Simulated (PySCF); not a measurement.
Compound: Au(NCMe)Cl, C2H3AuClN (singlet state).
Bonds: Au1–N2, Au1–Cl8, N2–C3, C3–C4. Hydrogens: H5, H6, H7 on C4.

The calculation used PBE0-D3(BJ)/def2-SVP geometry optimisation, gas phase, def2 core potentials past Kr in PySCF 2.14.0.

**Question.** How far are the bound atoms from Au1?

**Answer.** 2 atoms: N2 1.984 Å, Cl8 2.249 Å. The nearest atom not counted as bound is C3, at 3.14 Å.

**Question.** What is the shape at Au1?

**Answer.** Linear: angle 179.9°.

**Question.** What are the other bond lengths?

**Answer.** N2–C3 1.153 Å; C3–C4 1.446 Å; C4–H5, C4–H6, C4–H7 1.100 Å.

**Question.** Give some angles away from the centre.

**Answer.** Au1–N2–C3 179.5°, N2–C3–C4 179.9°.

**Question.** What are the rotational constants (commonest isotopes, rigid rotor)?

**Answer.** A = 156087, B = 758.5, C = 758.5 MHz: a prolate symmetric top.

Point group: C3v (every atom within 0.08 Å of its image). Charge 0, singlet. Whether it is a minimum is left open (no frequencies).

Timing: the PBE0-D3(BJ)/def2-SVP geometry optimisation behind this (8 atoms in its input) took 31 s of wall time on one thread (processor not recorded).
